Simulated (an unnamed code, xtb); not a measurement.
PBE against CCSD(T) for ZnH2, multiplicity 1. Each level is taken at its own relaxed geometries (xtb for GFN1-xTB, GFN2-xTB; the unnamed code for the rest; where no basis is named, def2-TZVP; correlated levels with the program's default frozen cores; DFT functionals carry a dispersion term only where D3 is named; B3LYP without a tag has the VWN-RPA local term).

The structure compared is the lowest at CCSD(T) among those that both levels reach and that pass the checks made (modes over 15 cm⁻¹, clear bonding, no singlet with degenerate open orbitals and, where defined, T1 under 0.022 for singlets or 0.03 for open shells and <S²> within 0.1 of the pure value). Its geometry at CCSD(T):

```xyz
3

Zn     0.0000     0.0000     0.0002
H      1.5416     0.0000    -0.0001
H     -1.5416     0.0000    -0.0001
```
Charge 0, spin multiplicity 1.

```
quantity                               GFN1-xTB  GFN2-xTB  B3LYP/6-31G*     HF    PBE  CAM-B3LYP  CCSD(T)  PBE − CCSD(T)
-------------------------------------  --------  --------  ------------  -----  -----  ---------  -------  -------------
mean Zn–H bond (Å)                        1.529     1.499         1.536  1.577  1.546      1.536    1.542         +0.004
highest mode (cm⁻¹)                        1780      1734          1890   1864   1870       1940     1890            -20
harmonic zero-point energy (kcal/mol)      6.24      6.05          6.84   7.08   7.22       7.43     7.04          +0.17
```

The ab initio and DFT runs are restricted. Only some starts were tried; other isomers or loose complexes may lie lower. Modes are matched by rank, not by symmetry. 

CCSD(T) is a level with limits of its own, so these are differences from it and not errors. Atoms up to krypton are treated without relativity. Differences are taken before rounding.
Like structures have the same bonds, angles within 12° and torsions within 30°; open shells and d-metal species must also agree within 0.045 Å and 12 % in the top mode, and such a diatomic may not be both longer by over 0.015 Å and stiffer by over 3 % at one level, to screen out the grossest mismatches of electronic state.
CCSD(T): Frozen core orbitals: 5, fewer than the noble-gas cores hold.
Bonds are judged by distance (1.2 times the sum of covalent radii, 1.32 for bridging hydrogen, 1.5 where pieces are held stiffly; atoms across a flat four-ring of two O, N, S or halogen bridges, and doubly bridged s-block atoms, are not joined).
